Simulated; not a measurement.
Polarisabilities and homonuclear dispersion coefficients (atomic units). All-electron calculation, scalar-relativistic Kohn-Sham, PBE, spin-polarised, spherical densities, finite nucleus; open shells are filled with parallel spins first (spin-orbit coupling, left out, can overturn this in heavy ions); Fermi nuclear charge, rms radius of each element as measured or else 0.836 A^(1/3) + 0.57 fm. Program: a radial shooting solver on a logarithmic mesh with Libxc functionals. Response by self-consistent Sternheimer equations with the Hartree and adiabatic LDA kernel, the relativistic mass of each level held fixed and spin-orbit coupling left out. For heavy and open-shell atoms this level of theory can miss by tens of per cent. "Uncoupled" leaves out the induced potential. Quadrupole and octupole values are given only where no p, d or f shell is open.

\begin{tabular}{lrrrrrrrr}
species & configuration & alpha1 (bohr^3) & alpha1, uncoupled & alpha2 (bohr^5) & alpha3 (bohr^7) & C6 & C8 & recommended alpha1 \\ \hline
Ta3+ & [Xe] 4f14 5d2 & 7.552 & 10.96 & - & - & 37.24 & - & - \\
Lr & [Rn] 5f14 7s2 7p1 & 158.4 & 134.7 & - & - & 2471 & - & 320 +/- 20 \\
Sm2+ & [Xe] 4f6 & 10.62 & 24.09 & - & - & 58.07 & - & - \\
Ni & [Ar] 3d8 4s2 & 45.95 & 82.45 & - & - & 365.0 & - & 49 +/- 3 \\
Am & [Rn] 5f7 7s2 & 147.3 & 280.3 & - & - & - & - & 131 +/- 25 \\
Ca+ & [Ar] 4s1 & 71.27 & 88.46 & 1719 & 10160 & 497.6 & 35250 & - \\
\end{tabular}

Recommended values: Schwerdtfeger and Nagle, table of static dipole polarisabilities (2023 update), measured or computed.

Cost: 6 timed runs behind this took 0.46 to 3.8 s of wall time each (median 1.6 s), on one thread (processor not recorded).
